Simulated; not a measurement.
`BOC#N`, 6 atoms. Charge 0, multiplicity 1. All runs use 2 threads of an Arm Neoverse V1 on a shared host. Correlated methods freeze the cores. Open-shell runs search over several starts.

(1) Give the basis size and wall time and peak host memory of each of these runs. RHF-CCSD(T)/def2-TZVPP energy; UKS B2PLYP (frozen core)/def2-TZVPP energy of the cation; RKS r2SCAN0-D4/def2-TZVPP energy; RKS PBE0-D4/def2-TZVP frequencies; UHF-MP2/def2-QZVPP energy of the cation; RKS ωB97M-V/def2-QZVPP energy; RKS PBE0-D4/def2-TZVPP energy; RKS ωB97M-V/def2-SVP energy; RHF-MP2/def2-QZVPP energy; UKS PBE0-D4/def2-TZVPP energy of the cation; RKS PBE0-D4/def2-QZVPP energy; UKS ωB97M-V/def2-TZVPP energy of the cation. (An estimate is asked.)

Answers

(1) Computed: Other jobs shared the machine, so times are rough.

```json
{"level": "RKS PBE0-D4/def2-TZVPP", "job": "energy", "functions": "152", "wall time": "1.6 s", "peak host memory (GiB)": "0.23"}
{"level": "RKS ωB97M-V/def2-SVP", "job": "energy", "functions": "66", "wall time": "2.8 s", "peak host memory (GiB)": "0.3"}
{"level": "RKS r2SCAN0-D4/def2-TZVPP", "job": "energy", "functions": "152", "wall time": "2.9 s", "peak host memory (GiB)": "0.3"}
{"level": "RKS PBE0-D4/def2-QZVPP", "job": "energy", "functions": "288", "wall time": "3.8 s", "peak host memory (GiB)": "0.6"}
{"level": "RHF-MP2/def2-QZVPP", "job": "energy", "functions": "288", "wall time": "9 s", "peak host memory (GiB)": "0.86"}
{"level": "RKS ωB97M-V/def2-QZVPP", "job": "energy", "functions": "288", "wall time": "11 s", "peak host memory (GiB)": "0.74"}
{"level": "UKS PBE0-D4/def2-TZVPP", "job": "energy of the cation", "functions": "152", "wall time": "15 s", "peak host memory (GiB)": "0.4"}
{"level": "UKS B2PLYP (frozen core)/def2-TZVPP", "job": "energy of the cation", "functions": "152", "wall time": "18 s", "peak host memory (GiB)": "0.39"}
{"level": "RHF-CCSD(T)/def2-TZVPP", "job": "energy", "functions": "152", "wall time": "22 s", "peak host memory (GiB)": "1.1"}
{"level": "RKS PBE0-D4/def2-TZVP", "job": "frequencies", "functions": "136", "wall time": "47 s", "peak host memory (GiB)": "0.3"}
{"level": "UKS ωB97M-V/def2-TZVPP", "job": "energy of the cation", "functions": "152", "wall time": "48 s", "peak host memory (GiB)": "0.53"}
{"level": "UHF-MP2/def2-QZVPP", "job": "energy of the cation", "functions": "288", "wall time": "85 s", "peak host memory (GiB)": "0.93"}
```
